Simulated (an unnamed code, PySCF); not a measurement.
Zn(NH2)(SMe) (CH5NSZn), SMILES C[S][Zn][NH2]. Atoms are numbered in the order given.

```xyz
9

Zn    -0.1057     0.3477     0.5826
N     -1.5945     1.0626     1.3205
H     -2.3053     0.4833     1.7564
H     -2.0381     1.8895     0.9329
S      1.7308    -0.4693    -0.2181
C      1.0951    -1.2446    -1.7485
H      0.3610    -2.0360    -1.5383
H      1.9531    -1.7053    -2.2592
H      0.6495    -0.5075    -2.4324
```

Coordinates come from a ωB97X-D3(BJ)/def2-SVP optimisation. The structure was generated by enumeration; whether it is a known compound was not checked. The values are those of a single conformer.

Two levels are set side by side: PBE-D3(BJ)/def2-SVP (unnamed code) and ωB97X-D3(BJ)/def2-SVP (PySCF). Each level has its own optimised geometry; the coordinates shown are those of the second. Frequencies come from the Hessian of PySCF at each geometry. Differences are taken from unrounded values.

```
quantity                            ωB97X-D3(BJ)  PBE-D3(BJ)  PBE-D3(BJ) minus ωB97X-D3(BJ)
----------------------------------  ------------  ----------  -----------------------------
mean bond length (Å)                       1.391       1.404                          0.013
bond Zn1–N2 (Å)                            1.809       1.832                          0.023
bond Zn1–S5 (Å)                            2.164       2.178                          0.014
bond S5–C6 (Å)                             1.830       1.844                          0.015
bond N2–H3 (Å)                             1.015       1.029                          0.013
bond N2–H4 (Å)                             1.015       1.029                          0.013
bond C6–H7 (Å)                             1.100       1.107                          0.008
bond C6–H8 (Å)                             1.100       1.107                          0.008
bond C6–H9 (Å)                             1.100       1.107                          0.008
highest harmonic wavenumber (cm⁻¹)          3700        3512                           -188
mean harmonic wavenumber (cm⁻¹)             1333        1288                            -45
zero-point energy (kcal/mol)               40.01       38.67                          -1.35
```

GGA bonds tend to be longer and softer than those of functionals with exact exchange. Differences between two approximate levels are no errors against the true value.
